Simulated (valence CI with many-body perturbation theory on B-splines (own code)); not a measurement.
Values are calculated unless marked as measured or tabulated.
## Sensitivity of CI+MBPT for Ra LXXVI

Level of theory: relativistic CI+MBPT: three valence electrons over a frozen Dirac-Fock core [Ne], a basis of 6 s, 6 p, 5 d, 3 f, 1 g functions for each j, with the one-electron correlation potential Σ1, the two-electron term Σ2, the three-electron term Σ3, Breit, model QED; selected CI, second order for the rest, scaled by the run's own slope (own B-spline code, finite nucleus).

The last digits are not significant, and no measured levels were compared; by estimate large intervals hold to a few tenths of a per cent, small ones and those within an open d or f shell to about a per cent.

The reference run has the lowest level (3s^2 3p1/2) J=1/2 and an ionisation energy of 10365.1 eV. Its largest variational space holds 2830 state functions.

Levels are named by their leading jj configuration (3d3/2^4 stands for four electrons in 3d with j = 3/2), which in mixed levels can hold well under half, so a name can repeat and another be missing. Letters in brackets count levels of one name in rising energy.

Reference levels: (3s 3p1/2^2) J=1/2 1810660, (3s^2 3p3/2) J=3/2 6808590, (3s 3p1/2 3p3/2) J=3/2 [a] 8298790, (3s 3p1/2 3p3/2) J=5/2 8487830, (3s 3p1/2 3p3/2) J=3/2 [b] 8670940, (3s 3p1/2 3p3/2) J=1/2 8794530, (3s^2 3d3/2) J=3/2 9192090, (3s 3p1/2 3d3/2) J=3/2 [a] 10383500, (3p1/2^2 3p3/2) J=3/2 10534900, (3s^2 3d5/2) J=5/2 10546600, (3s 3p1/2 3d3/2) J=5/2 10602200, (3s 3p1/2 3d3/2) J=1/2 10880500 cm⁻¹.

Task: Rank these changes by the mean size of the shift of these levels, smallest first.
A. cutoff of virtual states (hartree) 15488 → 1014
B. shift of the energy in Σ1 (hartree) 0 → -50.7; three-electron term on → off
C. screening of Σ1 on → off; highest l in the core sums 6 → 5

Result: C (57 cm⁻¹), B (170 cm⁻¹), A (670 cm⁻¹).

Cost: 4 timed runs behind this took 5.2 to 7 s of wall time each, on one thread of Arm Neoverse V2. The hosts were shared with other jobs, which can slow a run.
